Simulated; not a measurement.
CH4BBrO (`COBBr`). The species carries charge 0 and has multiplicity 1.

Cartesian coordinates in Å:
```
C 0.420 -0.353 1.007
O 0.384 0.547 -0.088
B -0.461 0.385 -1.103
Br -0.420 1.667 -2.530
H 0.204 0.203 1.920
H -0.309 -1.157 0.885
H 1.423 -0.775 1.076
H -1.242 -0.517 -1.167
```

What are the harmonic wavenumbers in cm⁻¹ at PBE0-D4/def2-TZVP (finite differences of forces, unscaled)? (An estimate is asked.)

The calculation gave: 128, 158, 227, 325, 739, 842, 1009, 1103, 1186, 1192, 1389, 1488, 1492, 1506, 2635, 3050, 3135, 3143.

Is this a minimum?

Yes, all 18 modes are real.

Give the ideal-gas thermochemistry at 298.15 K and 1 bar (rigid rotor, harmonic oscillator; point group Cs, symmetry number 1).

Zero-point energy 148.0 kJ/mol; H(298) − E = 164.5 kJ/mol; entropy 314.7 J/(mol·K), of which translation 168.8, rotation 106.2, vibration 39.6; G(298) − E = 70.7 kJ/mol.

Wall-clock times of runs on this molecule (8 atoms): PBE0-D4/def2-TZVP relaxation, 11 s; PBE0-D4/def2-TZVP vibrational analysis, 51 s. They ran on 2 threads (processor not recorded). The program was a development build.
